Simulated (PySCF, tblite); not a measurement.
Isomers of C5H9NO2, one GFN2-xTB conformer each. Single-point energies are computed at PBE0/pcSseg-1 (PySCF, gas phase, no added dispersion term), electronic only.

| SMILES | GFN2-xTB relative energy (kJ/mol) |
| --- | --- |
| CNC(=O)C1COC1 | 86.0 |
| NC(=O)[C@@H]1CCOC1 | 12.2 |
| O=CNC/C=C/CO | 131.7 |
| NC(=O)[C@H]1CCCO1 | 0.0 |
| CO[C@@H]1C[C@@H]1C(N)=O | 96.7 |
| COCCOCC#N | 199.2 |
| O=[N+]([O-])C1CCCC1 | 227.8 |

Conformers: `[CH3:1][NH:2][C:3](=[O:4])[CH:5]1[CH2:6][O:7][CH2:8]1` with C1–N2–C3–O4 0°, N2–C3–C5–C6 -68°; `[NH2:1][C:2](=[O:3])[C@@H:4]1[CH2:5][CH2:6][O:7][CH2:8]1` with H–N1–C2–O3 178° and 1°, N1–C2–C4–C5 -172°, C2–C4–C5–C6 -121°, C4–C5–C6–O7 -22°, C5–C6–O7–C8 39°, C6–O7–C8–C4 -40°; `[O:1]=[CH:2][NH:3][CH2:4]/[CH:5]=[CH:6]/[CH2:7][OH:8]` with O1–C2–N3–C4 2°, C2–N3–C4–C5 118°, N3–C4–C5–C6 130°, C5–C6–C7–O8 -2°, C6–C7–O8–H -59°; `[NH2:1][C:2](=[O:3])[C@H:4]1[CH2:5][CH2:6][CH2:7][O:8]1` with H–N1–C2–O3 180° and 1°, N1–C2–C4–C5 -134°, C2–C4–C5–C6 91°, C4–C5–C6–C7 36°, C5–C6–C7–O8 -31°, C6–C7–O8–C4 13°; `[CH3:1][O:2][C@@H:3]1[CH2:4][C@@H:5]1[C:6]([NH2:7])=[O:8]` with C1–O2–C3–C4 -83°, C4–C5–C6–N7 -47°, C5–C6–N7–H -21° and -174°; `[CH3:1][O:2][CH2:3][CH2:4][O:5][CH2:6][C:7]#[N:8]` with C1–O2–C3–C4 -176°, O2–C3–C4–O5 -79°, C3–C4–O5–C6 76°, C4–O5–C6–C7 69°; `[O:1]=[N+:2]([O-:3])[CH:4]1[CH2:5][CH2:6][CH2:7][CH2:8]1` with O1–N2–C4–C5 84°, N2–C4–C5–C6 -96°, C4–C5–C6–C7 -40°, C5–C6–C7–C8 42°, C6–C7–C8–C4 -27°.

**Question.** What does PBE0/pcSseg-1 give for the same structures?

**Answer.** 
```csv
SMILES,PBE0/pcSseg-1 E (Eh),PBE0/pcSseg-1 (kJ/mol),GFN2-xTB (kJ/mol),point group
NC(=O)[C@H]1CCCO1,-400.66900,0.0,0.0,C1
NC(=O)[C@@H]1CCOC1,-400.66113,20.7,12.2,C1
O=CNC/C=C/CO,-400.62898,105.1,131.7,C1
CO[C@@H]1C[C@@H]1C(N)=O,-400.62754,108.9,96.7,C1
CNC(=O)C1COC1,-400.62302,120.7,86.0,C1
COCCOCC#N,-400.58779,213.2,199.2,C1
O=[N+]([O-])C1CCCC1,-400.57047,258.7,227.8,C1
```

Both levels put the same isomer lowest; measured from each level's own lowest isomer, the values differ by up to 34.7 kJ/mol (CNC(=O)C1COC1: 86.0 against 120.7). As drawn, the lowest has an N–H bond, which the highest lacks; the highest has an N–O linkage, which the lowest lacks. Neighbours about 10 kJ/mol apart or less (O=CNC/C=C/CO and CO[C@@H]1C[C@@H]1C(N)=O) can change places with a better method, another conformer or zero-point energy.

**Question.** Which frontier levels, dipoles and rotational constants go with these structures?

**Answer.** 
```tsv
SMILES	HOMO (eV, PBE0/pcSseg-1)	LUMO (eV)	dipole (D)	A, B, C (MHz)
NC(=O)[C@H]1CCCO1	-6.88	0.76	3.01	3617, 1771, 1429
NC(=O)[C@@H]1CCOC1	-7.38	0.60	3.04	4190, 1497, 1241
O=CNC/C=C/CO	-7.26	0.07	3.29	5780, 732.1, 698.3
CO[C@@H]1C[C@@H]1C(N)=O	-7.00	0.85	5.10	4232, 1360, 1158
CNC(=O)C1COC1	-7.21	0.50	4.44	4910, 1260, 1089
COCCOCC#N	-7.83	0.43	4.76	3409, 1149, 990.5
O=[N+]([O-])C1CCCC1	-8.38	-1.60	3.83	4074, 1595, 1495
```

**Question.** What happens when harmonic zero-point energies from GFN2-xTB frequencies are added?

**Answer.** 
| SMILES | ZPE (kJ/mol) | electronic (kJ/mol) | with ZPE (kJ/mol) |
| --- | --- | --- | --- |
| NC(=O)[C@H]1CCCO1 | 365.9 | 0.0 | 0.0 |
| NC(=O)[C@@H]1CCOC1 | 366.0 | 20.7 | 20.8 |
| O=CNC/C=C/CO | 356.3 | 105.1 | 95.4 |
| CO[C@@H]1C[C@@H]1C(N)=O | 360.7 | 108.9 | 103.7 |
| CNC(=O)C1COC1 | 361.9 | 120.7 | 116.7 |
| COCCOCC#N | 356.4 | 213.2 | 203.7 |
| O=[N+]([O-])C1CCCC1 | 372.3 | 258.7 | 265.1 |

The zero-point energies span 16.0 kJ/mol. The order is unchanged.

Wall-clock times with 17 atoms in the input, where recorded: PBE0/pcSseg-1 NMR shielding in PySCF (7 runs), 24 to 58 s each. They ran on one thread of Arm Neoverse V1 or Arm Neoverse V2 (where recorded). Some hosts were shared with other jobs.
